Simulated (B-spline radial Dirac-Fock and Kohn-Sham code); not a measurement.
**X-ray lines that fill the 3d5/2 vacancy in Pa⁵⁺**

System: protactinium as Pa⁵⁺, [Xe] 4f14 5d10 6s2 6p6, inside a Watson sphere of charge -5 and radius 1.8 Å (a model of the Madelung potential; inside it an electron's potential energy is raised by 40.0 eV).

Input of the calculation (task.json; shells as n, l, electrons):

```json
{"items": [{
  "Z": 91,
  "q": 5,
  "cfg": [[1, 0, 2], [2, 0, 2], [2, 1, 6], [3, 0, 2], [3, 1, 6], [3, 2, 10], [4, 0, 2], [4, 1, 6], [4, 2, 10], [4, 3, 14], [5, 0, 2], [5, 1, 6], [5, 2, 10], [6, 0, 2], [6, 1, 6]],
  "A": 231,
  "rrms": 5.6995,
  "watson": [-5, 1.8],
  "do": ["binding", "quiet", "decay"],
  "holes": ["K", "L1", "L2", "L3", "M1", "M2", "M3", "M4", "M5", "N1", "N2", "N3", "N4", "N5", "N6", "N7"]
}]}
```

Run with: `python xray_run.py task.json out`

These are calculated numbers from a radial atomic solver; the model is independent-particle radiative and Coulomb Auger rates from relativistic LDA hole-state orbitals, with Dirac-Fock energies.

```
 line  multipole  energy (eV)  rate (s⁻¹)  share (%)
M5-N3         E1       2431.5    6.49e+12       2.79
M5-N6         E1       3076.2    1.09e+13       4.68
M5-N7         E1       3086.1    2.13e+14       91.7
M5-O3         E1       3247.2    1.50e+12      0.645
M5-P3         E1       3436.0    3.14e+11      0.135
```

The listed lines hold 100.0 % of the radiative rate. The radiative width is 0.153 eV in the length form and 0.153 eV in the velocity form; the two differ because the transition energies are not eigenvalue differences of the potential that gave the orbitals.
